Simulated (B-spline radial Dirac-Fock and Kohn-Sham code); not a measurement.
The Lα1 (L3-M5) line from Ir to Ac

Calculated with a radial atomic solver, using relaxed Dirac-Fock hole states (ΔSCF) with Breit and QED corrections and a finite nucleus. Free neutral atoms. Electron correlation is not included.

The screening constant σ is defined by E = 0.1389·Ry·(Z − σ)², the hydrogen-like form of Moseley's law.

```tsv
Z	element	computed (eV)	tabulated (eV)	√E	σ
77	Ir	9174.2	9174.8	95.78	7.32
79	Au	9712.3	9713.0	98.55	7.31
80	Hg	9987.5	9989.0	99.94	7.30
81	Tl	10266.8	10268.2	101.33	7.29
82	Pb	10550.1	10551.2	102.71	7.28
83	Bi	10837.5	10839.0	104.10	7.27
84	Po	11129.1	11130.0	105.49	7.26
85	At	11424.8	11426.0	106.89	7.24
86	Rn	11724.6	11726.0	108.28	7.23
87	Fr	12028.6	12031.0	109.67	7.22
88	Ra	?	?	?	?
89	Ac	12649.1	12651.0	112.47	7.18
```

**Question.** Estimate the missing row, Ra.

**Answer.** Computed 12336.8 eV, tabulated 12339.0 eV, √E = 111.07, σ = 7.20.

Tabulated energies: xraylib 4.2 line table, elements in their standard states.
